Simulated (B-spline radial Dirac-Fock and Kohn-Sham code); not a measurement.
**Og 4s: cross section and angular parameters**

System: neutral oganesson, 1s2 2s2 2p6 3s2 3p6 3d10 4s2 4p6 4d10 4f14 5s2 5p6 5d10 5f14 6s2 6p6 6d10 7s2 7p6 (predicted ground configuration); threshold 3755.0 eV (orbital energy of the model). Level of theory: Dirac-Hartree-Slater photoionisation with a Latter tail; cross sections with all multipoles, angular parameters from the dipole term and its interference with E2; a B-spline atomic structure program.

For linearly polarised light dσ/dΩ = σ/(4π) [1 + β P₂(cos θ) + (δ + γ cos²θ) sin θ cos φ], with θ from the polarisation vector and φ the angle between the beam and the projection of the electron momentum on the plane normal to the polarisation.

```csv
hν (eV),σ (kb),β,γ
5830,4.59,0.442,1.422
6000,4.40,0.470,1.447
7460,3.16,0.660,1.526
8500,2.58,0.759,1.499
9251.7,2.27,0.821,1.460
11300,?,?,?
12000,1.53,0.990,1.260
13500,1.26,1.052,1.128
```

**Question.** Give the values at 11300 eV.

**Answer.** σ = 1.68 kb, β = 0.955, γ = 1.318.

Values without a named source are computed, but for edge energies of neutral atoms, which are taken from tables.
